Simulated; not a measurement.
Reactions of C₂H₈BFSi, SMILES `CB(C)[SiH2]F`.

Isolated molecules relaxed with PBE0-D4/def2-TZVP; ΔE leaves out vibrations. CBS: MP2 limit from def2 TZ/QZ plus the TZ coupled-cluster correction, frozen cores. This one scheme is used for every species. For Se outer-core shells are correlated without core-valence functions, which leaves a few kJ/mol of doubt a bond. Scalar relativity is left out up to krypton. Each species was taken in one conformer, which may not be the lowest.

```
                                                                     reaction  MP2/CBS(def2) (eV)  CCSD(T)/CBS(def2) (eV)
                    `CB(C)[SiH2]F` + `CN[SiH3]` → `CN([SiH3])[SiH2]F` + `CBC`               -1.15                   -1.07
                              `CB(C)[SiH2]F` + CH₃NH₂ → `CNB(C)C` + `F[SiH3]`               -1.74                   -1.67
        `CB(C)[SiH2]F` + `O[SiH2][SiH2]S` → `CB(C)S` + `O[SiH2][SiH2][SiH2]F`               -0.59                   -0.60
`CB(C)[SiH2]F` + `C[SiH2][SiH2][SeH]` → `CB(C)[SeH]` + `C[SiH2][SiH2][SiH2]F`               -0.48                   -0.48
                     `CB(C)[SiH2]F` + `O[SiH2]F` → `O[SiH](F)[SiH2]F` + `CBC`                0.05                    0.04
              `CB(C)[SiH2]F` + `N[Si](O)(O)F` → `O[Si](O)(F)N[SiH2]F` + `CBC`               -1.09                   -1.03
                                 `CB(C)[SiH2]F` + CH₃OH → `CO[SiH2]F` + `CBC`               -1.48                   -1.40
                             `CB(C)[SiH2]F` + H₂Se → `CB(C)[SeH]` + `F[SiH3]`               -1.27                   -1.15
                        `CB(C)[SiH2]F` + `OC[SeH]` → `F[SiH2]OC[SeH]` + `CBC`               -1.46                   -1.37
```

Largest T1 diagnostic: 0.013, for `O[SiH2][SiH2][SiH2]F`.

Wall times of runs on species here (3 to 15 atoms): PBE0-D4/def2-TZVP relaxation (22 runs), 2.8 s to 2.4 min each on 2 to 4 threads, plus one NVIDIA H100 GPU for 2 of the runs; PBE0-D4/def2-TZVP vibrational analysis (17 runs), 4.5 s to 3.6 min each on 2 to 4 threads. They ran on various AMD EPYC, Arm Neoverse and Intel Xeon processors (where recorded). Some hosts and some GPUs were shared, and the program was a development build.
